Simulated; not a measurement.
Problem. Charge is removed step by step from the 7s up level of the americium ion Am+, starting from [Rn] 5f7 7s(up 1, down 0). Calculated with a radial shooting solver on a logarithmic mesh with Libxc functionals: scalar-relativistic Kohn-Sham, r2SCAN, spin-polarised, spherical densities, finite nucleus; open shells are filled with parallel spins first (spin-orbit coupling, left out, can overturn this in heavy ions); meta-GGA in the generalised Kohn-Sham scheme; Fermi nuclear charge, rms radius 5.9048 fm. At the starting occupation the eigenvalue is -9.531 eV. Estimate the energy to remove one whole electron from this level, the eigenvalue at the end, and how far E(n) bends from a straight line.

Solution. Delta-SCF 11.931 eV; final eigenvalue -14.273 eV; the deviation from the straight line is -0.596 eV at 0.5 electron removed, the largest on the grid computed. Slater's transition state (half an electron removed) gives 11.942 eV. Integrating minus the eigenvalue over the occupation (Janak's theorem) gives 11.941 eV. In this scalar-relativistic scheme the density is built from large components alone, so the theorem holds only approximately. The mean slope of the eigenvalue, de/dn, is 4.74 eV per electron. Ionisation energy of Am+ in the NIST Atomic Spectra Database: 11.7 eV (semi-empirical).

Run times: 9 timed runs behind this took 0.38 to 0.42 s of wall time each (median 0.4 s), on one thread (processor not recorded).
